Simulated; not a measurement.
Input:

Input:
```yaml
crystal:
  periodic: [false, false, false]
  atoms:
    - {symbol: Si, position_ang: [1.20246624, -0.33920449, -0.22124673]}
    - {symbol: O, position_ang: [1.75137592, -0.10526372, -1.62564756]}
    - {symbol: Br, position_ang: [-0.88130099, 0.15974207, 0.46007527]}
basis:
  gaussian:
    orbitals: def2-TZVPD
hamiltonian:
  xc: {name: CAM-B3LYP}
total_charge: 1
```

Task: Which total energy does the run end on?

Result: -2938.66084 Eh (CAM-B3LYP/def2-TZVPD). The basis has 140 functions.

This state (charge 1, singlet) is run at the relaxed geometry of the species with charge 0 and multiplicity 2.
